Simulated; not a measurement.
Task: All-electron calculation, scalar-relativistic Kohn-Sham, LDA (Slater exchange, Perdew-Wang correlation), spin-polarised, spherical densities, finite nucleus; open shells are filled with parallel spins first (spin-orbit coupling, left out, can overturn this in heavy ions); Fermi nuclear charge, rms radius of each element as measured or else 0.836 A^(1/3) + 0.57 fm. Program: a radial shooting solver on a logarithmic mesh with Libxc functionals. Response by self-consistent Sternheimer equations with the Hartree and adiabatic LDA kernel, the relativistic mass of each level held fixed and spin-orbit coupling left out. For heavy and open-shell atoms this level of theory can miss by tens of per cent. Rank Lr, Bh, Br, Bk, Nb, He, Hg+ (NIST ground configurations) by static dipole polarisability, largest first.

Result: Lr 169.4, Bk 123.8, Nb 88.10, Bh 51.93, Br 22.23, Hg+ 18.25, He 1.658 bohr^3.

Timing: 7 timed runs behind this took 0.07 to 3.8 s of wall time each (median 2.4 s), on one thread (processor not recorded).
